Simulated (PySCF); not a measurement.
C₆H₁₄N, charge +1, singlet, at a GFN2-xTB geometry of the parent state (a state made from the parent by changing its charge); B3LYP/STO-3G (PySCF).

Input for PySCF:
```python
from pyscf import gto, scf, dft

mol = gto.Mole()
mol.atom = '''
    C    -0.78444055    2.31390624   -0.21213019
    C    -0.92158376    0.94288145   -0.72618139
    N    -0.04394399    0.01269195   -0.03996213
    C    -0.37217413   -1.37418904   -0.32035186
    C    -1.54199866   -1.85935503    0.53025707
    C     1.36117018    0.32312723   -0.25379544
    C     2.21178958   -0.09019059    0.94202307
    H    -1.05819233    3.15268870   -0.82042225
    H    -0.49978019    2.47238166    0.80799615
    H    -0.76276961    0.92885085   -1.82472144
    H    -1.95320338    0.58673815   -0.56728675
    H    -0.59962097   -1.52657484   -1.39133346
    H     0.50113629   -1.98333989   -0.08050316
    H    -2.46403595   -1.34597804    0.26894386
    H    -1.69149959   -2.92621058    0.38228199
    H    -1.33130743   -1.67312532    1.57960319
    H     1.74752037   -0.15271108   -1.17231933
    H     1.43569776    1.40702297   -0.38063349
    H     3.24141303    0.22568209    0.79252063
    H     1.82551531    0.37660703    1.84369834
    H     2.20015840   -1.16795700    1.08298302
'''
mol.basis = 'sto-3g'
mol.charge = 1
mol.verbose = 5
mol.build()

mf = dft.RKS(mol)
mf.xc = 'b3lyp'
mf.kernel()
mf.analyze()
```

**Question.** Predict the main parts of the log of this PySCF run.

**Answer.** 
```
PySCF version 2.14.0

[INPUT] verbose = 5
[INPUT] max_memory = 4000
[INPUT] num. atoms = 21
[INPUT] num. electrons = 56
[INPUT] charge = 1
[INPUT] spin (= nelec alpha-beta = 2S) = 0
[INPUT] symmetry False subgroup None
[INPUT] Mole.unit = angstrom
[INPUT] Symbol           X                Y                Z      unit          X                Y                Z       unit  Magmom
[...]
[INPUT] ---------------- BASIS SET ----------------
[INPUT] l, kappa, [nprim/nctr], expnt,             c_1 c_2 ...
[INPUT] H
[...]
                                0.62391373        0.53532814
                                0.1688554         0.44463454
[INPUT] N
[...]
                                18.052312         0.53532814
                                4.8856602         0.44463454
[...]
                                0.8784966         0.39951283
                                0.2857144         0.70011547
[...]
                                0.8784966         0.60768372
                                0.2857144         0.39195739
[INPUT] C
[...]
                                13.045096         0.53532814
                                3.5305122         0.44463454
[...]
                                0.6834831         0.39951283
                                0.2222899         0.70011547
[...]
                                0.6834831         0.60768372
                                0.2222899         0.39195739

nuclear repulsion = 328.516754060458
number of shells = 35
number of NR pGTOs = 147
number of NR cGTOs = 49
basis = sto-3g
ecp = {}

******** <class 'pyscf.dft.rks.RKS'> ********
method = RKS
initial guess = minao
damping factor = 0
level_shift factor = 0
DIIS = <class 'pyscf.scf.diis.CDIIS'>
diis_start_cycle = 1
diis_space = 8
diis_damp = 0
SCF conv_tol = 1e-09
SCF conv_tol_grad = None
SCF max_cycles = 50
direct_scf = True
direct_scf_tol = 1e-13
XC library pyscf.dft.libxc version 7.1.2
    S. Lehtola, C. Steigemann, M. J. T. Oliveira, and M. A. L. Marques,  SoftwareX 7, 1–5 (2018)
XC functionals = b3lyp
    P. J. Stephens, F. J. Devlin, C. F. Chabalowski, and M. J. Frisch,  J. Phys. Chem. 98, 11623 (1994)
radial grids:
    Treutler-Ahlrichs [JCP 102, 346 (1995); DOI:10.1063/1.469408] (M4) radial grids

becke partition: Becke, JCP 88, 2547 (1988); DOI:10.1063/1.454033
pruning grids: <function nwchem_prune>
grids dens level: 3
symmetrized grids: False
atomic radii adjust function: <function treutler_atomic_radii_adjust>
small_rho_cutoff = 0
[...]
converged SCF energy = -287.942175677633
Total Energy =                        -287.942175677633372
[...]
4 C 2s           0.14428   0.19168   0.50485   0.12660
4 C 2px          0.09107  -0.16730  -0.18782   0.17867
4 C 2py         -0.19424  -0.22861  -0.01910  -0.12741
4 C 2pz          0.09940  -0.20889  -0.02854   0.12356
5 C 1s          -0.00230   0.00224  -0.00329   0.00169
5 C 2s           0.09880  -0.09250   0.15761  -0.07100
5 C 2px          0.25153  -0.01622  -0.05660   0.03481
5 C 2py         -0.07638  -0.23033   0.13003   0.18556
5 C 2pz         -0.21228  -0.07409   0.11424  -0.03086
6 C 1s           0.00530  -0.00704   0.00463  -0.00711
6 C 2s          -0.24834   0.33068  -0.21433   0.33681
6 C 2px         -0.40817   0.07459   0.05890   0.01753
6 C 2py          0.08710   0.21264  -0.16478  -0.26271
6 C 2pz          0.20483   0.17643  -0.10923   0.03781
7 H 1s          -0.01261   0.03858   0.01648  -0.04159
8 H 1s           0.02793  -0.01713  -0.02540   0.04574
9 H 1s           0.01677  -0.03532   0.00092   0.01990
10 H 1s         -0.03491   0.05288   0.16976  -0.06072
11 H 1s         -0.03698   0.18711   0.14220  -0.01715
12 H 1s          0.09672   0.00821   0.02221   0.41256
13 H 1s          0.09395  -0.17453  -0.40137   0.13087
14 H 1s         -0.21657  -0.33508  -0.30488  -0.14224
15 H 1s         -0.14685   0.13454  -0.20306  -0.17414
16 H 1s         -0.28434  -0.06977   0.04072   0.06855
17 H 1s         -0.02641   0.22036  -0.17007  -0.08971
18 H 1s          0.47042  -0.26519   0.09673  -0.11259
19 H 1s         -0.16956  -0.35054   0.26704  -0.08950
20 H 1s          0.17016  -0.01640  -0.01751  -0.42387
 ** Mulliken pop on meta-lowdin orthogonal AOs  **
 ** Mulliken pop  **
 ** Mulliken atomic charges  **
charge of    0C =      0.14779
charge of    1C =     -0.01681
charge of    2N =     -0.04724
charge of    3C =     -0.00945
charge of    4C =     -0.13717
charge of    5C =      0.00060
charge of    6C =     -0.13747
charge of    7H =      0.12556
charge of    8H =      0.12670
charge of    9H =      0.13342
charge of   10H =      0.15227
charge of   11H =      0.06252
charge of   12H =      0.07848
charge of   13H =      0.05143
charge of   14H =      0.07768
charge of   15H =      0.06699
charge of   16H =      0.06851
charge of   17H =      0.05278
charge of   18H =      0.07506
charge of   19H =      0.06254
charge of   20H =      0.06578

WARN: System has nonzero charge 1; the dipole moment is origin-dependent.
Location of origin: [0. 0. 0.]

Dipole moment(X, Y, Z, Debye): -1.98790,  4.32582, -2.10244
```
